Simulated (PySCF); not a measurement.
## How exact exchange moves a shielding

Molecule: `InChI=1S/CBr3F/c2-1(3,4)5`.

Mapped SMILES: `[F:1][C:2]([Br:3])([Br:4])[Br:5]`.

GIAO shieldings (ppm, equivalent atoms averaged) in PySCF 2.14 on the PBE0-D3(BJ)/def2-SVP geometry, basis pcSseg-2, gas phase, non-relativistic:

```tsv
functional	exact exchange (%)	σ(F1)	σ(C2)	σ(Br3/Br4/Br5)
BLYP	0	120.7	5.5	901.8
BP86	0	121.8	13.6	956.1
PBE	0	121.6	14.6	983.7
B3LYP	20	152.6	16.3	1030.1
mPW1PW91	25	162.2	26.0	1125.7
BHandHLYP	50	191.5	32.9	1197.8
HF	100	243.0	61.3	1460.2
```

Problem. Fit each shielding as a line in the percentage of exact exchange.

Solution. σ(F1) = 124.8 + 1.23 x (rms 4.5 ppm); σ(C2) = 10.5 + 0.50 x (rms 3.5 ppm); σ(Br3/Br4/Br5) = 951.1 + 5.12 x (rms 30.1 ppm). The functionals also differ in their semilocal parts, which the line can't hold; Hartree–Fock has no correlation at all.

Problem. What does the line predict for PBE0 (25 %), and what does the run give?

Solution. σ(F1): 155.6 predicted, 160.8 computed; σ(C2): 23.0 predicted, 27.3 computed; σ(Br3/Br4/Br5): 1079.1 predicted, 1137.9 computed ppm.

Cost: 8 timed runs behind this (inputs of 5 atoms) took 31 to 49 s of wall time each (median 42 s), on one thread of Arm Neoverse V1 or Intel Xeon Platinum 8375C. For example: HF/pcSseg-2 NMR shielding, 31 s; BLYP/pcSseg-2 NMR shielding, 49 s. This isn't a like-for-like benchmark. The hosts were shared with other jobs, which can slow a run.
